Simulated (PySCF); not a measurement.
## A survey of 33S NMR shifts

[PySCF 2.14: PBE0/pcSseg-1 with gauge-including orbitals; GFN2-xTB geometry; no solvent; no relativistic terms; equivalent nuclei averaged; single conformer]

Shieldings were converted by a linear fit to measured shifts: 33S: δ = 158.28 − 0.937σ (rms 33.3 ppm, 20 shifts vs sulfate, solution or neat liquid). Occasional misses reach two or three times the rms, and more in compound classes unlike the fitted ones.

Give the 33S shifts of `C[C@H](F)CS(C)(=O)=O`, `O=S(=O)(Cl)c1cccc([SiH3])c1`, `O=S(=O)(Cl)c1ccccc1[SiH3]`, `C#Cc1cc2sccc2s1`.

Results:


| compound | environment | δ (ppm) |
| --- | --- | --- |
| C[C@H](F)CS(C)(=O)=O | sulfone sulfur | -34 |
| O=S(=O)(Cl)c1cccc([SiH3])c1 | sulfonyl sulfur | -7 |
| O=S(=O)(Cl)c1ccccc1[SiH3] | sulfonyl sulfur | 5 |
| [CH:1]#[C:2][c:3]1[cH:4][c:5]2[s:6][cH:7][cH:8][c:9]2[s:10]1 | S10: aromatic ring sulfur | -108 |
| [CH:1]#[C:2][c:3]1[cH:4][c:5]2[s:6][cH:7][cH:8][c:9]2[s:10]1 | S6: aromatic ring sulfur | -142 |

Cost: 4 timed runs behind this (PBE0/pcSseg-1 NMR shielding; inputs of 14 to 18 atoms) needed 28 to 83 s of wall time each, on one thread of AMD EPYC 7R43 (where recorded). Some hosts were shared, so the times are rough.
